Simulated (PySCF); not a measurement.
An unknown gives this computed stick spectrum. Theory: PySCF 2.14.0, density-fitted response routines, TDDFT B3LYP/def2-SVPD, vertical, gas phase, core orbitals frozen in the response. Geometries: GFN2-xTB, one conformer each.

| state | E (eV) | f |
| --- | --- | --- |
| S1 | 4.19 | 0.0041 |
| S2 | 4.91 | 0.0071 |
| S3 | 5.45 | 0.0023 |
| S4 | 5.55 | 0.013 |
| S5 | 5.94 | 0.021 |
| S6 | 6.05 | 0.0035 |
| S7 | 6.29 | 0.011 |
| S8 | 6.44 | 0.011 |

Triplets computed (Tamm–Dancoff): 3.71, 4.65, 4.79 eV.

Question: Which candidate is it?
A. `C=P1(N(C)C)C=C1`
B. `[C@H](CF)(N(C)C)C`
C. `CN(C)P1(=N)C=C1`

Answer: C. Its S1 lies at 4.19 eV; the nearest of the others has S1 at 3.25 eV. S1 is HOMO→LUMO (98%). Löwdin shares by element: HOMO nitrogen 42% or more, carbon 24% or more, phosphorus 16% (atoms not listed hold the other 19%); LUMO carbon 75% or more, hydrogen 12% or more. At the same level the other candidates give, for their lowest levels:
- `C=P1(N(C)C)C=C1`: 3.25 eV (f 0.012); 4.35 eV (f 0.098); 4.68 eV (f 0.004); 4.90 eV (f 0.021); 5.08 eV (f 0.004); T1 2.74 eV; HOMO -5.04, LUMO -0.89 eV
- `C[C@@H](CF)N(C)C`: 5.50 eV (f 0.006); 6.14 eV (f 0.002); 6.33 eV (f 0.007); 6.43 eV (f 0.021); 6.67 eV (f 0.012); T1 5.40 eV; HOMO -6.04, LUMO 0.35 eV

Conformer computed: `[CH3:1][N:2]([CH3:3])[P:4]1(=[NH:5])[CH:6]=[CH:7]1`: C1–N2–P4–N5 172°.

Without π bonds the low states may be Rydberg-like; a valence basis with one diffuse set may place them up to an eV too high.

Cost: 3 timed runs behind this (TDDFT B3LYP/def2-SVPD; inputs of 16 to 19 atoms) took 37 to 99 s of wall time each, on one thread of Intel Xeon Platinum 8488C (where recorded). Some hosts were shared with other jobs.
